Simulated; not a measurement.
Ideal-gas functions of BF2H3OSi (`O[SiH2]B(F)F`) at 800 K and 1 bar, from a frequency run at PBE0-D4/def2-TZVP.

Molar mass 95.92 g/mol, point group C1 (symmetry number 1), electronic degeneracy 1, moments of inertia 72.164, 217.056, 281.98 u Å². Harmonic wavenumbers (cm⁻¹, unscaled): 47, 102, 186, 283, 342, 386, 610, 638, 731, 814, 886, 914, 948, 1261, 1368, 2192, 2245, 3926.

Use S(trans) = R[1.5 ln M + 2.5 ln T − 1.1517]; rotational temperatures θ = 24.2544 K / I; S(rot) = R[ln(√π/σ · √(T³/θAθBθC)) + 1.5]; for each mode x = 1.438777 ν̃/T, S = R[x/(eˣ − 1) − ln(1 − e⁻ˣ)] and H = RT x/(eˣ − 1); 1 cm⁻¹ = 0.0119627 kJ/mol; R = 8.31446 J/(mol·K).

Q: By hand: the entropy, in J/(mol·K).

A: Translation 186.3. Rotation: θ = 0.3361, 0.1117, 0.086 K, giving 124.4. Vibration, mode by mode: 28.86, 22.43, 17.46, 14.02, 12.49, 11.51, 7.95, 7.61, 6.61, 5.85, 5.27, 5.06, 4.82, 3.09, 2.65, 0.81, 0.75, 0.06, in all 157.3. Electronic 0.0. Sum 468.0 J/(mol·K).

Q: By hand: H − E and G − E in kJ/mol, counted from the electronic energy.

A: Zero-point energy ½ × 17879 × 0.0119627 = 106.9; thermal vibration 58.1; translation, rotation and pV give 4 RT = 26.6. H − E = 191.6 kJ/mol, and G − E = 191.6 − 800 × 468.0/1000 = -182.8 kJ/mol.

Vibration gives 34 % of the entropy, 51.3 J/(mol·K) of it from the modes under 150 cm⁻¹: soft modes count most, and the harmonic formula is weakest for them. The sum counts one conformer and one mirror image; others add a mixing term.

Wall-clock times of runs on this molecule (8 atoms): PBE0-D4/def2-TZVP relaxation, 49 s; PBE0-D4/def2-TZVP vibrational analysis, 2 min. They ran on 2 threads of Arm Neoverse V1. The hosts were shared with other jobs. The program was a development build.
